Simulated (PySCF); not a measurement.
Al₂Br₆, singlet, at a GFN2-xTB geometry (such geometries of metal compounds can be far from the true shape). Base run: PySCF with DF-CAMB3LYP/cc-pVDZ.

Here is a job for PySCF.
```python
from pyscf import gto, scf, dft

mol = gto.M(
    atom='''
Al    1.766349   -0.015742   -0.034429
Al   -1.731907   -0.003355   -0.002372
Br    0.023208    1.743163   -0.035876
Br    2.719119    0.002993    1.990394
Br    2.664124   -0.041040   -2.084182
Br    0.011126   -1.761871    0.013627
Br   -2.647337    0.035334    2.039213
Br   -2.667156   -0.035588   -2.035338
''',
    basis='cc-pvdz',
    charge=0,
    spin=0,
    verbose=4,
)

mf = dft.RKS(mol)
mf.xc = 'camb3lyp'
mf = mf.density_fit(auxbasis='def2-universal-jkfit')
mf.kernel()
```

Variants of this job, named by their change:

| change | ΔE vs base (mEh) | grid points | electrons on the grid | outcome |
|---|---|---|---|---|
| base | 0.000 | 160904 | 235.99997 | converged |
| grids.level = 1 | -0.526 | 56696 | 236.00021 | converged |
| grids.level = 4 | -0.027 | 238496 | 236.00000 | converged |
| grids.atom_grid = (75, 302) | -0.062 | 105744 | 236.00015 | converged |
| grids.radi_method = delley | -0.278 | 162824 | 235.99997 | converged |
| grids.radi_method = gauss_chebyshev | 0.004 | 159512 | 235.99997 | converged |
| grids.atom_grid = (50, 194) | -0.785 | 49376 | 236.00020 | converged |
| grids.prune = dft.gen_grid.sg1_prune | - | - | - | input refused |
| grids.prune = off | -0.001 | 303800 | 235.99997 | converged |
| grids.level = 2 | -0.062 | 102224 | 236.00015 | converged |
| grids.level = 0 | 84.810 | 17936 | 235.99280 | converged |

- grids.prune = dft.gen_grid.sg1_prune: ended with `IndexError: index 35 is out of bounds for axis 0 with size 19`
